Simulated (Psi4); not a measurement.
C₄H₅ (SMILES C=C1[CH]C1), doublet (typed; the unrestricted solution is spin-contaminated), geometry from GFN2-xTB.

Here is a job for Psi4.
```
memory 2 GB

molecule {
0 2
C    -0.00487805   -0.07714410    0.26394931
C     0.19855614   -0.71836459   -0.91636831
C    -0.06383047    0.73604089   -0.99191477
C    -0.10307189   -0.06938417    1.60220965
H     0.40079764   -1.59828163   -1.47223199
H     0.74883323    1.41662743   -1.23105220
H    -1.02322444    1.09027825   -1.35918325
H     0.02216024   -0.97349051    2.17299880
H    -0.30922107    0.83797828    2.14221335
}

set {
  basis sto-3g
  reference uhf
}

energy('ccsd(t)')
print_variables()
```

### Question
What does this run give for the total energy, coupled-cluster correlation energy (without the perturbative part), number of basis functions?

### Answer

| Quantity | Result |
|---|---|
| total energy | -152.638542 Ha |
| coupled-cluster correlation energy (without the perturbative part) | -0.2527 Eh |
| number of basis functions | 25 |

These values belong to the state on which the SCF converged, which isn't shown to be the lowest.
